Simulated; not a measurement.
Consider the redistribution: `C[N](C)[AlH][Cl]` + `[SiH3][SiH2]S` → `[SiH3][AlH][Cl]` + `CN(C)[SiH2]S`.

Calculated with an electronic-structure code (gas phase, PBE0-D4/def2-TZVP geometries, no zero-point term in ΔE). CCSD(T)/CBS adds triple-zeta CCSD(T) − MP2 to the extrapolated MP2 energy (def2 sets, frozen cores). DFT in def2-TZVPP. B3LYP here is the variant with VWN-RPA as its local correlation; programs differ in this. Each species was taken in one conformer, which may not be the lowest.

```json
{"level": "PBE0-D4", "ΔE (kJ/mol)": "29.9", "difference from CCSD(T)/CBS": "-1.6"}
{"level": "B3LYP-D4", "ΔE (kJ/mol)": "32.2", "difference from CCSD(T)/CBS": "0.7"}
{"level": "ωB97M-V", "ΔE (kJ/mol)": "31.3", "difference from CCSD(T)/CBS": "-0.2"}
{"level": "B2PLYP", "ΔE (kJ/mol)": "33.2", "difference from CCSD(T)/CBS": "1.7"}
{"level": "PBE", "ΔE (kJ/mol)": "32.2", "difference from CCSD(T)/CBS": "0.7"}
{"level": "PBE0", "ΔE (kJ/mol)": "30.6", "difference from CCSD(T)/CBS": "-0.9"}
{"level": "HF/def2-TZVPP", "ΔE (kJ/mol)": "26.2", "difference from CCSD(T)/CBS": "-5.3"}
{"level": "MP2/def2-TZVPP", "ΔE (kJ/mol)": "33.3", "difference from CCSD(T)/CBS": "1.8"}
{"level": "SCS-MP2/def2-TZVPP", "ΔE (kJ/mol)": "32.5", "difference from CCSD(T)/CBS": "1.0"}
{"level": "HF/def2-QZVPP", "ΔE (kJ/mol)": "26.0", "difference from CCSD(T)/CBS": "-5.5"}
{"level": "CCSD(T)/CBS", "ΔE (kJ/mol)": "31.5", "difference from CCSD(T)/CBS": "0"}
```

Largest T1 diagnostic among the species: 0.012.

In def2-TZVPP, CCSD(T) changes the Hartree–Fock value by +5.6 kJ/mol (the triples alone add +0.7 kJ/mol) and MP2 changes it by +7.1 kJ/mol.

CCSD(T)/CBS has its own doubt, a few kJ/mol and more with outer-core shells, so smaller differences from it don't rank the levels.

Wall times of runs on species here (7 to 14 atoms): PBE0-D4/def2-TZVPP single point (4 runs), 2.8 to 4 s each; B3LYP-D4/def2-TZVPP single point (4 runs), 4.4 to 6.5 s each; wB97M-V/def2-TZVPP single point (4 runs), 11 to 16 s each; MP2/def2-QZVPP single point (4 runs), 16 to 34 s each; CCSD(T)/def2-TZVPP single point (4 runs), 26 s to 14 min each; PBE0-D4/def2-TZVP vibrational analysis (3 runs), 1.8 to 2.5 min each. They ran on 2 to 4 threads of Arm Neoverse V1 or Arm Neoverse V2 (where recorded). Some hosts were shared, and the program was a development build.
